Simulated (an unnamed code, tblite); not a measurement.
Series SiHMe2X: gap (eV) at several levels, gas phase, relaxed structures; the unnamed code, xTB through tblite. Core potentials for I in the def2 sets, no spin–orbit coupling. The structures are stationary points that may keep the symmetry of their start.

```tsv
species	state	geometry	GFN1-xTB	GFN2-xTB	PBE-D4/def2-SVP	r2SCAN-D4/def2-TZVP	PBE0-D4/def2-SVP	PBE0-D4/def2-TZVP
SiHMe2Cl (C2H7ClSi)	singlet	r2SCAN-D4/def2-SVP	7.25	6.20	7.28	7.89	9.61	9.40
SiHMe2I (C2H7ISi)	singlet	PBE-D4/def2-SVP	6.29	5.58	5.20	5.79	7.22	7.16
SiHMe2(NMe2) (C4H13NSi)	singlet	PBE-D4/def2-SVP	5.97	5.43	5.29	5.85	7.47	7.02
SiHMe2(nBu) (C6H16Si)	singlet	PBE-D4/def2-SVP	7.00	6.58	7.38	7.84	9.52	8.95
SiHMe2(SiMe3) (C5H16Si2)	singlet	r2SCAN-D4/def2-SVP	4.74	4.66	6.11	6.35	8.06	7.63
SiHMe2(OSiMe3) (C5H16OSi2)	singlet	r2SCAN-D4/def2-SVP	7.36	6.25	6.85	7.41	9.12	8.64
SiHMe2(NiPr2) (C8H21NSi)	singlet	r2SCAN-D4/def2-SVP	6.35	5.43	5.06	5.58	7.24	6.79
SiHMe2(N(SiMe3)2) (C8H25NSi3)	singlet	r2SCAN-D4/def2-SVP	6.52	5.37	5.78	6.34	7.91	7.49
```

Estimate the rows for SiHMe2Br (C2H7BrSi) (singlet, r2SCAN-D4/def2-SVP geometry); SiHMe2F (C2H7FSi) (singlet, PBE-D4/def2-SVP geometry); SiHMe2(SiH3) (C2H10Si2) (singlet, PBE-D4/def2-SVP geometry).


| species | state | geometry | GFN1-xTB | GFN2-xTB | PBE-D4/def2-SVP | r2SCAN-D4/def2-TZVP | PBE0-D4/def2-SVP | PBE0-D4/def2-TZVP |
| --- | --- | --- | --- | --- | --- | --- | --- | --- |
| SiHMe2Br (C2H7BrSi) | singlet | r2SCAN-D4/def2-SVP | 6.62 | 5.95 | 6.48 | 7.11 | 8.72 | 8.59 |
| SiHMe2F (C2H7FSi) | singlet | PBE-D4/def2-SVP | 7.52 | 6.78 | 7.94 | 8.35 | 10.34 | 9.86 |
| SiHMe2(SiH3) (C2H10Si2) | singlet | PBE-D4/def2-SVP | 4.43 | 4.42 | 6.48 | 6.74 | 8.45 | 8.10 |

Over the 11 species that have every level, the mean is 6.37 at GFN1-xTB, 5.70 at GFN2-xTB, 6.35 at PBE-D4/def2-SVP, 6.84 at r2SCAN-D4/def2-TZVP, 8.51 at PBE0-D4/def2-SVP, 8.15 at PBE0-D4/def2-TZVP. Orbital gaps grow with the share of exact exchange and aren't one observable across functionals.

Time and hardware: r2SCAN-D4/def2-SVP relaxation in the unnamed code (6 runs), 7 to 66 s each on 2 to 4 threads, plus one NVIDIA H100 GPU for 2 of the runs. Each time covers all that its run computed. The hosts and some GPUs were shared, and the unnamed code was a development build.
